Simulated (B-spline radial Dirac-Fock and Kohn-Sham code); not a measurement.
X-ray lines that fill the 2p1/2 vacancy in Rf⁶⁺

System: rutherfordium as Rf⁶⁺, configuration [Rn] 5f12 (tabulated as the ground configuration, which this calculation does not bear out).

Model: independent-particle rates on relativistic LDA orbitals of the hole state (multipoles up to L = 3, Coulomb Auger matrix elements, transition energies from Dirac-Fock). Program: an atomic code on a B-spline grid.

| line | multipole | energy (eV) | width (meV) | share (%) |
| --- | --- | --- | --- | --- |
| L2-L3 | M1 | 7101.0 | 1.95 | 0.0250 |
| L2-M1 | E1 | 21779.7 | 170 | 2.17 |
| L2-M3 | E2 | 23940.8 | 10.8 | 0.138 |
| L2-M4 | E1 | 24643.5 | 5770 | 73.8 |
| L2-N1 | E1 | 27702.8 | 48.5 | 0.621 |
| L2-N3 | E2 | 28393.0 | 3.56 | 0.0456 |
| L2-N4 | E1 | 28730.1 | 1440 | 18.4 |
| L2-N6 | E2 | – | 12.1 | 0.154 |
| L2-O1 | E1 | 29427.0 | 14.0 | 0.179 |
| L2-O4 | E1 | 29783.6 | 336 | 4.31 |
| L2-P1 | E1 | 29900.0 | 3.17 | 0.0406 |
| L2-O6 | E2 | 29959.4 | 1.92 | 0.0245 |

The listed lines hold 100.0 % of the radiative rate. A dash stands for an energy that rests on an unreliable hole state. The radiative width is 7.81 eV in the length form and 8.03 eV in the velocity form; the two differ because the transition energies are not eigenvalue differences of the potential that gave the orbitals.
